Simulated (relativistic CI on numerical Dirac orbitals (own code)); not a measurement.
## Calculated levels, No XXIX

Computed by Dirac-Coulomb-Breit CI, KLI orbitals optimised for each configuration, model QED, unscaled Slater integrals (own radial code, finite nucleus).

Configuration list (outside the closed core [Kr] 4d10 4f14): 5s²5p⁶5d⁶, 5s²5p⁶5d⁵5f, 5s²5p⁵5d⁷, 5s²5p⁴5d⁸, 5s²5p⁶5d⁵6s, 5s²5p⁶5d⁵5g, 5s5p⁶5d⁷, 5s²5p⁶5d⁵6p, 5s²5p⁶5d⁴5f6s, 5s²5p⁶5d⁴6s², 5p⁶5d⁸, 5s²5p⁶5d⁵6d, 5s²5p⁶5d⁵7s, 5s5p⁶5d⁶6s, 5s5p⁶5d⁵6s², 5p⁶5d⁷6s. Levels of other configurations are missing.

```tsv
No.	Configuration	Term	J	E (cm⁻¹)	%	Next component (%)	Lifetime (s)
41	5s²5p⁵5d⁷	³D°	3	1268283	14	11 5s²5p⁶5d⁵5f ³D°	2.20e-11
42	5s²5p⁵5d⁷	³F°	4	1268656	38	18 ⁵D°	1.21e-10
43	5s²5p⁵5d⁷	³P°	2	1271777	33	27 ¹D°	7.04e-11
44	5s²5p⁵5d⁷	³P°	1	1276774	16	14 5s²5p⁶5d⁵5f ³P°	2.47e-11
45	5s²5p⁶5d⁵5f	³F°	2	1294884	24	15 ³D°	4.36e-10
46	5s²5p⁶5d⁵5f	³H°	4	1298752	17	13 ³G°	2.39e-11
47	5s²5p⁶5d⁵5f	³G°	5	1303769	17	17 ³H°	1.26e-10
48	5s²5p⁵5d⁷	³D°	3	1304463	41	11 ³F°	1.48e-11
49	5s²5p⁶5d⁵5f	⁵D°	0	1309778	40	36 ³P°	4.77e-09
50	5s²5p⁵5d⁷	³D°	3	1316789	18	9 5s²5p⁶5d⁵5f ³F°	8.30e-12
51	5s²5p⁵5d⁷	³D°	1	1329390	25	23 ¹P°	1.72e-11
52	5s²5p⁶5d⁵5f	⁵D°	1	1341906	24	14 ⁷F°	9.11e-12
53	5s²5p⁶5d⁵5f	⁵G°	6	1342261	30	25 ³H°	2.00e-08
54	5s²5p⁶5d⁵5f	³F°	4	1347145	19	17 ⁵F°	9.41e-12
55	5s²5p⁵5d⁷	⁵G°	5	1367680	59	14 ⁵F°	7.98e-11
56	5s²5p⁶5d⁵5f	³D°	2	1371677	17	17 ⁵D°	8.55e-12
57	5s²5p⁶5d⁵5f	³G°	5	1377302	17	15 ³H°	6.56e-12
58	5s²5p⁶5d⁵5f	³G°	3	1379450	19	14 ³F°	7.98e-12
59	5s²5p⁵5d⁷	³H°	6	1382410	48	23 ⁵G°	1.00e-10
60	5s²5p⁵5d⁷	⁵F°	4	1383133	33	19 ³G°	4.26e-11
61	5s²5p⁵5d⁷	³D°	2	1385470	32	21 ⁵D°	2.04e-11
62	5s²5p⁵5d⁷	³D°	3	1390851	23	14 ⁵D°	3.04e-11
63	5s²5p⁵5d⁷	⁵D°	4	1391698	38	12 ³F°	3.45e-11
64	5s²5p⁵5d⁷	³P°	1	1393523	43	15 ⁵D°	3.25e-11
65	5s²5p⁵5d⁷	⁵D°	3	1394028	23	12 ⁵P°	2.92e-11
66	5s²5p⁵5d⁷	⁵P°	2	1401885	15	13 ³F°	2.07e-11
67	5s²5p⁵5d⁷	⁵D°	0	1402004	27	23 5s²5p⁶5d⁵5f ³P°	2.61e-11
68	5s²5p⁵5d⁷	³F°	4	1405985	25	20 ³G°	6.07e-11
69	5s²5p⁵5d⁷	³H°	5	1406953	32	23 ³G°	2.54e-11
70	5s²5p⁶5d⁵5f	³D°	1	1416781	31	29 ⁵F°	7.92e-12
71	5s²5p⁵5d⁷	³F°	3	1416919	19	9 ³D°	2.33e-11
72	5s²5p⁵5d⁷	³F°	2	1420231	28	13 ³P°	3.32e-11
73	5s²5p⁵5d⁷	³H°	6	1421872	38	21 ¹I°	3.48e-11
74	5s²5p⁵5d⁷	³D°	1	1422802	30	16 ³P°	2.27e-11
75	5s²5p⁵5d⁷	³I°	7	1423356	94	5 5s²5p⁶5d⁵5f ³I°	2.85e-10
76	5s²5p⁵5d⁷	³F°	2	1424675	13	11 5s²5p⁶5d⁵5f ³P°	2.66e-11
77	5s²5p⁶5d⁵5f	⁵I°	4	1425083	20	18 ⁵F°	6.68e-11
78	5s²5p⁵5d⁷	³D°	3	1426982	17	11 5s²5p⁶5d⁵5f ³G°	5.18e-11
79	5s²5p⁶5d⁵5f	³D°	1	1430866	26	19 ⁷F°	3.35e-11
80	5s²5p⁶5d⁵5f	⁵I°	5	1433605	14	12 ³G°	6.12e-11
81	5s²5p⁵5d⁷	³F°	4	1435506	24	23 ³G°	4.36e-11
82	5s²5p⁵5d⁷	³G°	4	1436186	17	16 ¹G°	7.07e-11
83	5s²5p⁶5d⁵5f	³F°	2	1439480	16	15 ⁵G°	2.64e-11
84	5s²5p⁵5d⁷	³F°	3	1439558	17	14 5s²5p⁶5d⁵5f ⁵G°	3.99e-11
85	5s²5p⁵5d⁷	³G°	5	1440311	39	28 ¹H°	1.19e-10
86	5s²5p⁶5d⁵5f	³K°	6	1445046	27	23 ³I°	9.38e-11
87	5s²5p⁶5d⁵5f	³I°	5	1445162	22	16 ³H°	4.19e-11
88	5s²5p⁶5d⁵5f	⁵G°	2	1448264	46	15 ³F°	6.72e-11
89	5s²5p⁶5d⁵5f	⁷F°	0	1448651	29	27 ³P°	3.01e-11
90	5s²5p⁶5d⁵6s	⁵P	3	1449930	27	25 ³D	2.41e-08
91	5s²5p⁶5d⁵5f	³K°	7	1450881	31	21 ⁵I°	1.40e-09
92	5s²5p⁶5d⁵5f	³H°	5	1451045	19	15 5s²5p⁵5d⁷ ³G°	2.26e-11
93	5s²5p⁶5d⁵5f	³F°	3	1451165	25	14 ⁵F°	4.53e-11
94	5s²5p⁵5d⁷	³D°	1	1457783	26	18 5s²5p⁶5d⁵5f ³D°	2.43e-11
95	5s²5p⁶5d⁵5f	³D°	3	1459252	16	13 ³F°	2.16e-11
96	5s²5p⁶5d⁵5f	⁵K°	6	1460397	19	18 ³I°	1.89e-09
97	5s²5p⁵5d⁷	³D°	2	1462230	29	13 5s²5p⁶5d⁵5f ³D°	2.79e-11
98	5s²5p⁶5d⁵6s	³F	2	1463408	23	19 ³P	1.23e-08
99	5s²5p⁶5d⁵5f	³H°	4	1463814	22	19 ⁵H°	3.29e-10
100	5s²5p⁶5d⁵5f	³G°	3	1465007	13	12 ³D°	2.57e-11
101	5s²5p⁶5d⁵5f	³H°	6	1465958	32	28 ⁵G°	5.75e-10
102	5s²5p⁶5d⁵5f	³L°	8	1466027	25	22 ³K°	
103	5s²5p⁶5d⁵5f	⁵F°	5	1467234	29	18 ³G°	9.82e-11
104	5s²5p⁶5d⁵5f	³F°	4	1469975	22	15 ⁵G°	8.93e-11
105	5s²5p⁶5d⁵5f	⁷F°	6	1473329	18	16 ³H°	2.55e-10
106	5s²5p⁶5d⁵5f	³D°	1	1474233	28	20 ³P°	4.72e-11
107	5s²5p⁶5d⁵5f	³D°	2	1474382	14	13 ³F°	3.37e-11
108	5s²5p⁶5d⁵5f	³P°	0	1474844	53	33 ⁵D°	1.69e-10
109	5s²5p⁶5d⁵5f	³F°	2	1475560	22	18 ³P°	2.35e-11
110	5s²5p⁵5d⁷	³F°	3	1479950	12	11 5s²5p⁶5d⁵5f ⁵G°	2.57e-11
```

Energies count from the lowest computed level; ° marks odd parity; lifetimes are radiative, by E1, M1, E2, M2 decay to levels of this space only.

The mean weight of the leading LS term, summed over parents, in these 70 levels is 27 %, and that of the leading jj configuration (from the same eigenvectors) 68 %, so jj coupling describes them better and the LS labels are nominal.

At this charge energies of transitions that change n are usually good to better than 1 %, and those within a shell (Δn = 0) to a few per cent. Terms inside the open d or f shell come out 10 to 20 % too wide with unscaled integrals.

LS names give the leading component of a level, which can be under half, so a name can repeat, a term be missing and a line seem to break the LS rules.

Cost: the run behind this needed 4.8 s of wall time on one thread (processor not recorded).
